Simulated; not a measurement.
Hs13+, configuration [Rn] 5f9 (the NIST ground configuration). Method: Dirac Kohn-Sham, PBE, spin-unpolarised, spherical densities, point nucleus; open shells are shared between the two j in proportion to 2j + 1; computed with a radial shooting solver on a logarithmic mesh with Libxc functionals.

Radial electron density D(r) = 4 pi r^2 rho(r):

r (bohr),D(r) (e/bohr)
0.0007122,43.02
0.0008225,50.12
0.0009499,58.16
0.001088,66.68
0.001257,76.68
0.001452,87.69
0.001676,99.61
0.001921,111.6
0.002218,124.8
0.002562,138.1
0.002935,150.5
0.003389,162.8
0.003914,173.5
0.004521,182.0
0.005179,187.3
0.005981,189.6
0.006908,188.3
0.007978,183.6
0.00914,176.9
0.01056,168.9
0.01219,162.3
0.01408,159.5
0.01613,162.0
0.01863,170.9
0.02151,185.1
0.02465,200.0
0.02846,212.8
0.03287,217.4
0.03796,211.6
0.04349,198.8
0.05023,184.6
0.05801,178.9
0.067,186.9
0.07676,203.4
0.08864,217.7
0.1024,215.3
0.1173,194.6
0.1355,165.6
0.1564,148.7
0.1807,153.0
0.207,165.7
0.239,166.4
0.2761,143.0
0.3188,106.5
0.3653,78.96
0.4218,66.70
0.4872,65.11
0.5626,61.99
0.6446,53.41
0.7444,41.57
0.8597,30.91
0.985,22.67
1.138,15.09
1.314,8.595
1.517,3.937
1.738,1.480
2.007,0.3898
2.318,0.07161
2.677,0.008662
3.068,0.0007604

D(r) has 4 maxima, at r = 0.00608, 0.0326, 0.0938, 0.224 bohr, and minima at 0.0142, 0.0575, 0.163 bohr, inside which lie 2.21, 10.63, 30.30 electrons.

Cost: the run behind this took 0.21 s (wall time) on one thread (processor not recorded).
